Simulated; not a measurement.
`[CH3][Mo](=[O])(=[O])[F]` + `NB(Cl)O[SiH3]` → `[O]=[Mo](=[O])([F])[Cl]` + `CB(N)O[SiH3]`  (redistribution)

Gas-phase electronic energies from the program, PBE0-D4/def2-TZVP geometries. CCSD(T)/CBS is the MP2 limit (def2-TZVPP, def2-QZVPP) plus CCSD(T) − MP2 in def2-TZVPP, frozen cores. DFT in def2-TZVPP. Elements past krypton have def2 core potentials. For Mo outer-core shells are correlated without core-valence functions, which leaves a few kJ/mol of doubt a bond. Each species was taken in one conformer, which may not be the lowest.

`[CH3][Mo](=[O])(=[O])[F]`:

Cartesian coordinates in Å:
```
C 0.196 -1.040 0.298
Mo -0.176 0.938 -0.271
O 1.313 1.569 -0.687
O -1.107 0.836 -1.653
F -1.002 1.843 1.109
H 0.682 -1.590 -0.511
H 0.850 -1.036 1.175
H -0.756 -1.520 0.539
```

`NB(Cl)O[SiH3]`:

```xyz
10

N    -1.656    0.096    0.437
B    -0.931   -0.490   -0.603
Cl   -1.823   -1.392   -1.851
O     0.418   -0.418   -0.726
Si    1.683    0.242    0.085
H    -1.226    0.621    1.178
H    -2.655    0.022    0.497
H     2.388    1.185   -0.815
H     2.599   -0.843    0.509
H     1.203    0.978    1.289
```

`[O]=[Mo](=[O])([F])[Cl]`:

Z-matrix (Å, degrees):
```
Mo
O 1 1.663
F 1 1.836 2 110.1
Cl 1 2.242 2 109.2 3 122.7
O 1 1.663 2 106.6 3 -119.4
```

`CB(N)O[SiH3]`:

```xyz
13

C    -1.368   -0.229   -0.580
B     0.039   -0.749   -0.095
N     0.392   -2.104   -0.153
O     0.988    0.118    0.411
Si    1.000    1.738    0.655
H    -1.254    0.516   -1.375
H    -2.018   -1.020   -0.959
H    -1.899    0.273    0.236
H     1.289   -2.437    0.157
H    -0.221   -2.817   -0.503
H    -0.076    2.146    1.599
H     2.319    2.091    1.232
H     0.809    2.474   -0.624
```

```tsv
level	ΔE (kJ/mol)
B97M-V	-58.2
PBE	-52.7
SCS-MP2/def2-TZVPP	-59.0
HF/CBS(def2)	-39.3
```

Q: What does CCSD(T)/CBS give? (Best estimate.)

A: Computed: -47.1 kJ/mol. The listed levels differ from it by -11.1, -5.6, -11.9, 7.8 kJ/mol.

Largest T1 diagnostic among the species: 0.025, so the coupled-cluster value is less sure than usual.

From BLYP to BHLYP (50 % exact exchange), in def2-TZVPP and without D4, ΔE moves by +8.0 kJ/mol. In def2-TZVPP, CCSD(T) changes the Hartree–Fock value by −9.4 kJ/mol (the triples alone add −5.2 kJ/mol) and MP2 changes it by −26.9 kJ/mol.

CCSD(T)/CBS has its own doubt, a few kJ/mol and more with outer-core shells, so smaller differences from it don't rank the levels.

Wall-clock times of runs on species here (5 to 13 atoms): PBE0-D4/def2-TZVPP single point (4 runs), 2.3 to 3.2 s each; B97M-V/def2-TZVPP single point (4 runs), 6.5 to 9.5 s each; MP2/def2-QZVPP single point (3 runs), 15 to 26 s each; PBE0-D4/def2-TZVP relaxation (4 runs), 13 to 94 s each; PBE0-D4/def2-TZVP vibrational analysis (4 runs), 54 s to 2.8 min each; CCSD(T)/def2-TZVPP single point (4 runs), 1.8 to 3.4 min each. They ran on 4 threads of Arm Neoverse V1 (where recorded). Some hosts were shared, and the program was a development build.
